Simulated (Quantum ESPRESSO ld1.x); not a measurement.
Results of a calculation; reference values are marked as such.
Question: These are the eigenvalues of the occupied orbitals of an atom or ion with whole-number occupations (eV). Level of theory: non-relativistic Kohn-Sham, LDA (Slater exchange, VWN5 correlation), spin-unpolarised, spherical densities, point nucleus (ld1.x of Quantum ESPRESSO 7.5).

| orbital | eigenvalue |
|---|---|
| 1s | -89382.223 |
| 2s | -15325.314 |
| 2p | -14799.726 |
| 3s | -3793.813 |
| 3p | -3539.328 |
| 3d | -3062.541 |
| 4s | -933.810 |
| 4p | -819.171 |
| 4d | -605.948 |
| 4f | -313.100 |
| 5s | -216.306 |
| 5p | -174.439 |
| 5d | -103.107 |
| 6s | -58.426 |
| 6p | -46.770 |

Which element is it, and in what charge state? The configuration may be excited.

Answer: Z = 87, francium, charge +4: Fr4+ in [Hg] 6p3. The list shows which subshells hold electrons but not how many an open one holds; the 1s level, -3284.7 hartree, gives Z - s = 81.1 by -(Z - s)^2/2, which with screening narrows Z to a few neighbours, and the depths of the outer levels then fix element, charge and occupations together.

Run time: the calculation behind this needed 1.3 s of wall time on one thread (processor not recorded).
